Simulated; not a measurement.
The numbers below are computed, except where a source is named.
Lr44+, 59 electrons, occupied as [Kr] 4d10 4f13. Code: a radial shooting solver on a logarithmic mesh with Libxc functionals. Model: non-relativistic Kohn-Sham, LDA (Slater exchange, Perdew-Wang correlation), spin-unpolarised, spherical densities, point nucleus; relativity is left out, which matters for an element this heavy.

Normalised radial functions P(r) = r R(r), r in bohr:

r	3s	5p
0.0005558	0.1792	0.0011
0.0008225	0.2579	0.0023
0.001208	0.3634	0.0049
0.001787	0.5053	0.0104
0.002624	0.6765	0.0215
0.003883	0.8667	0.0440
0.005701	1.0196	0.0862
0.008437	1.0395	0.1631
0.01239	0.7722	0.2830
0.01833	0.0638	0.4412
0.02691	-0.9702	0.5584
0.03983	-1.7352	0.4625
0.05848	-1.1445	-0.0152
0.08654	1.0679	-0.6670
0.1281	2.8956	-0.5699
0.188	2.3206	0.5955
0.2783	0.7264	0.9352
0.4086	0.0773	-0.7926
0.6046	0.0017	-1.6354
0.8877	0.0000	-0.5646
1.314	0.0000	-0.0347

3s: eigenvalue -7495.0 eV, 2 radial nodes at r = 0.0188, 0.0732 bohr, <r> = 0.150 bohr, 90 % of the charge inside 0.219 bohr. 5p (empty): eigenvalue -1602.6 eV, 3 radial nodes at r = 0.0580, 0.158, 0.352 bohr, <r> = 0.552 bohr, 90 % of the charge inside 0.769 bohr.

The run behind this took 0.08 s (wall time) on one thread (processor not recorded).
